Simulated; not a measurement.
`N/C=C\N` + `[SiH3]I` → `N/C=C\[SiH2]I` + NH₃  (formal exchange of groups at a C–N bond)

Computed with an electronic-structure code on PBE0-D4/def2-TZVP structures; ΔE is electronic, products minus reactants. CCSD(T)/CBS is the MP2 limit (def2-TZVPP, def2-QZVPP) plus CCSD(T) − MP2 in def2-TZVPP, frozen cores. This one scheme is used for every species. Double bonds are as drawn, so ΔE can hold a change between cis and trans. Functionals use def2-TZVPP. B3LYP here is the variant with VWN-RPA as its local correlation; programs differ in this. Elements past krypton have def2 core potentials. For I outer-core shells are correlated without core-valence functions, which leaves a few kJ/mol of doubt a bond. One conformer a species, not always the lowest.

CCSD(T)/CBS gives -0.85 eV.

Task: Another level gave -0.85 eV. Which?
A. MP2/def2-TZVPP
B. B3LYP/def2-TZVPP
C. PBE0-D4/def2-TZVPP
D. ωB97X-V/def2-TZVPP

Result: C. PBE0-D4 -0.85, ωB97X-V -0.79, B3LYP -0.74, MP2/def2-TZVPP -0.91 eV.

Largest T1 diagnostic among the species: 0.011.

In def2-TZVPP, CCSD(T) changes the Hartree–Fock value by −0.12 eV (the triples alone add −0.03 eV) and MP2 changes it by −0.21 eV. The D4 term adds −0.11 eV with B3LYP and −0.07 eV with PBE0; it sums over pairs of atoms, weighted by their polarisabilities, and B3LYP, whose exchange is more repulsive, gets the larger term.

CCSD(T)/CBS has its own doubt, a few kJ/mol and more with outer-core shells, so smaller differences from it don't rank the levels.

Wall-clock times of runs on species here (4 to 11 atoms): PBE0-D4/def2-TZVPP single point (4 runs), 0.46 to 4.7 s each on 2 to 4 threads; CCSD(T)/def2-QZVPP single point, 10 s on 2 threads; MP2/def2-QZVPP single point (3 runs), 6.5 to 34 s each on 2 to 4 threads; PBE0-D4/def2-TZVP vibrational analysis (3 runs), 7.5 to 90 s each on 2 threads. They ran on various AMD EPYC, Arm Neoverse and Intel Xeon processors (where recorded). Some hosts were shared, and the program was a development build.
